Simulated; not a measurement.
Correlation energies from several functionals, in hartree. Species: Al+ [Ne] 3s2; Sb [Kr] 4d10 5s2 5p3; Tc2+ [Kr] 4d5; Pa18+ [Xe] 4f14 5d5. Method: non-relativistic Kohn-Sham, PBE, spin-polarised, spherical densities, point nucleus; computed with a radial shooting solver on a logarithmic mesh with Libxc functionals. Every spin shell is full or empty, so the densities are truly spherical. Functionals are evaluated on that one density, not self-consistently.

functional	Al+	Sb	Tc2+	Pa18+
PW92	-0.93079	-4.8336	-3.8597	-8.3681
PZ	-0.92838	-4.8305	-3.8516	-8.3749
Wigner	-0.61587	-2.6493	-2.0909	-3.9410
PBE	-0.42273	-2.7024	-2.1074	-4.7862
P86	-0.48060	-3.0653	-2.3859	-5.4256
TPSS	-0.42738	-2.7029	-2.1077	-4.7860
revTPSS	-0.44018	-2.7364	-2.1336	-4.8148
SCAN	-0.42611	-2.6999	-2.0985	-4.7908
B95	-0.49518	-3.2835	-2.5503	-6.1608
Tao-Mo	-0.38282	-2.6092	-2.0264	-4.6881

Run times: 4 timed runs behind this took 0.18 to 0.39 s of wall time each, on one thread (processor not recorded).
